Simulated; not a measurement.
Pulling on the Pb1–H2 bond in CH4OPb (SMILES C[O][PbH]) (multiplicity 1 held, fragments rigid). Energies count from the point at 1.878 Å.
Geometry at that point (charge 0, multiplicity 1):
```xyz
7

Pb    -0.1809    -0.2465     0.3404
H     -1.2280    -0.7418    -1.1382
O      1.0053     1.0693    -0.7791
C      0.8971     1.3487    -2.1557
H      0.7105     2.4184    -2.3063
H      1.8370     1.1000    -2.6624
H      0.0880     0.7879    -2.6394
```

Restricted levels (R-, RO-) in cc, def2 and unpolarised 6-31G sets keep to the state of the molecule at rest. Active spaces are followed from a long bond inwards. Levels need not reach the same state.

Cores are frozen in the correlated methods. Filled d and f shells under p-block atoms count as core.

The values were computed with an electronic-structure code (Gaussian basis) for Hartree–Fock, density functionals and correlated methods.  In def2 rows elements past Kr take small-core potentials, without spin–orbit coupling.

| level | energy at R = 6.011 Å (kcal/mol) |
|---|---|
| R-PBE/def2-TZVPP | 81.12 |
| R-wB97X-V/def2-TZVPP | 120.00 |
| R-SCS-MP2/def2-TZVPP | 81.18 |
| R-CCSD/def2-TZVPP | 68.56 |
| R-CCSD(T)/def2-TZVPP | 40.44 |
| CASSCF(2,2)/def2-TZVPP | ___ |
| SC-NEVPT2 on CASSCF(2,2)/def2-TZVPP | ___ |
| FIC-NEVPT4(SD) on CASSCF(2,2)/def2-TZVPP | 60.67 |
| FIC-MRCISD+Q on CASSCF(2,2)/def2-TZVPP | 61.20 |

At this distance coupled cluster on a closed-shell reference breaks down: R-CCSD ends too high and R-CCSD(T) far too low, which is a failure of the method and not the bond's true energy.

Task: Some entries are withheld; supply them.

Result: 
- CASSCF(2,2)/def2-TZVPP, energy at R = 6.011 Å (kcal/mol): 53.22
- SC-NEVPT2 on CASSCF(2,2)/def2-TZVPP, energy at R = 6.011 Å (kcal/mol): 57.92

Doubts at one or more of the structures used: a restricted determinant that unrestricted orbitals would lower (R-PBE/def2-TZVPP, R-wB97X-V/def2-TZVPP, R-SCS-MP2/def2-TZVPP, R-CCSD/def2-TZVPP, R-CCSD(T)/def2-TZVPP); other coupled-cluster roots lie near (R-CCSD/def2-TZVPP, R-CCSD(T)/def2-TZVPP); T1 above 0.05 (R-CCSD/def2-TZVPP, R-CCSD(T)/def2-TZVPP).

The program is a quantum-chemistry and plane-wave code.
